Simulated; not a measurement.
Consider the substitution at a C–C bond: `CC[SiH2]N` + `P[SeH]` → `C[Se]P` + `C[SiH2]N`.

Calculated with an electronic-structure code (gas phase, PBE0-D4/def2-TZVP geometries, no zero-point term in ΔE). CCSD(T)/CBS adds triple-zeta CCSD(T) − MP2 to the extrapolated MP2 energy (def2 sets, frozen cores). DFT in def2-TZVPP. B3LYP here is the variant with VWN-RPA as its local correlation; programs differ in this. For Se outer-core shells are correlated without core-valence functions, which leaves a few kJ/mol of doubt a bond. Scalar relativity is left out up to krypton. One conformer a species, not always the lowest.

`CC[SiH2]N`:

Cartesian coordinates in Å:
```
C 0.421 1.778 0.682
C 0.693 0.506 -0.117
Si -0.660 -0.774 0.053
N -0.295 -2.159 -0.905
H 0.340 1.567 1.751
H 1.218 2.514 0.554
H -0.515 2.251 0.373
H 1.638 0.047 0.191
H 0.806 0.746 -1.182
H -1.956 -0.102 -0.283
H -0.772 -1.259 1.458
H -0.201 -2.070 -1.905
H -0.717 -3.043 -0.670
```

`P[SeH]`:

```xyz
5

P     0.262    0.790    0.210
Se   -0.220   -1.373   -0.248
H    -0.995    1.123    0.778
H    -0.092    1.311   -1.062
H     1.045   -1.852    0.323
```

`C[Se]P`:

```xyz
8

C     1.108   -0.930    0.191
Se    0.398    0.817    0.695
P    -1.483    0.705   -0.541
H     1.299   -0.966   -0.880
H     0.419   -1.717    0.486
H     2.046   -1.041    0.734
H    -2.391    1.144    0.457
H    -1.395    1.988   -1.142
```

`C[SiH2]N`:

Z-matrix (Å, degrees):
```
C
Si 1 1.871
H 1 1.093 2 111.2
H 1 1.094 2 110.5 3 119.8
H 1 1.093 2 111.2 3 -120.4
N 2 1.720 1 116.4 3 60.2
H 2 1.489 1 108.4 3 -179.4
H 2 1.489 1 108.4 3 -60.3
H 6 1.007 2 120.7 1 73.7
H 6 1.007 2 120.7 1 -73.5
```

| level | ΔE (kcal/mol) | difference from CCSD(T)/CBS |
| --- | --- | --- |
| BLYP-D4 | -3.1 | -0.7 |
| PBE0-D4 | -2.1 | 0.3 |
| ωB97X-V | -1.9 | 0.5 |
| PBE-QIDH | -2.2 | 0.2 |
| PBE0 | -2.1 | 0.3 |
| B3LYP | -2.5 | -0.1 |
| CAM-B3LYP | -1.7 | 0.7 |
| SCS-MP2/def2-TZVPP | -2.8 | -0.4 |
| CCSD/def2-TZVPP | -1.9 | 0.5 |
| MP2/def2-QZVPP | -3.3 | -0.9 |
| CCSD(T)/CBS | -2.4 | 0 |

(1) What do rigid-rotor, harmonic-oscillator terms from PBE0-D4/def2-TZVP frequencies (298.15 K, 1 bar) make of the CCSD(T)/CBS value? (Best estimate.)

Largest T1 diagnostic among the species: 0.010.

Results:

(1) The program gave: ΔZPE = +0.4 kcal/mol, ΔH = -1.7 kcal/mol, ΔS = 12 J/(mol·K), ΔG = -2.5 kcal/mol.

At CCSD(T), def2-SVP lies +4.4 kcal/mol from the extrapolated value and def2-TZVPP +0.2 kcal/mol. Leaving LDA and LC-ωPBE aside and taking each functional with its dispersion term where it has one, the values, not all of them listed here, spread over 1.3 kcal/mol, from BLYP-D4 to CAM-B3LYP-D4. LDA lies +1.7 kcal/mol from PBE without D4.

CCSD(T)/CBS has its own doubt, a few kJ/mol and more with outer-core shells, so smaller differences from it don't rank the levels.

Wall times of runs on species here (5 to 13 atoms): BLYP-D4/def2-TZVPP single point (4 runs), 1.2 to 2.5 s each; PBE0-D4/def2-TZVPP single point (4 runs), 1.6 to 3.8 s each; CAM-B3LYP-D4/def2-TZVPP single point (4 runs), 2.4 to 3.8 s each; wB97X-V/def2-TZVPP single point (4 runs), 3.8 to 9.5 s each; PBE0-D4/def2-TZVP relaxation (4 runs), 12 to 29 s each; PBE0-D4/def2-TZVP vibrational analysis (4 runs), 38 s to 2.2 min each. They ran on 2 to 4 threads of Arm Neoverse V1 or Intel Xeon Platinum 8259CL (where recorded). Some hosts were shared, so the times are rough. The program was a development build.
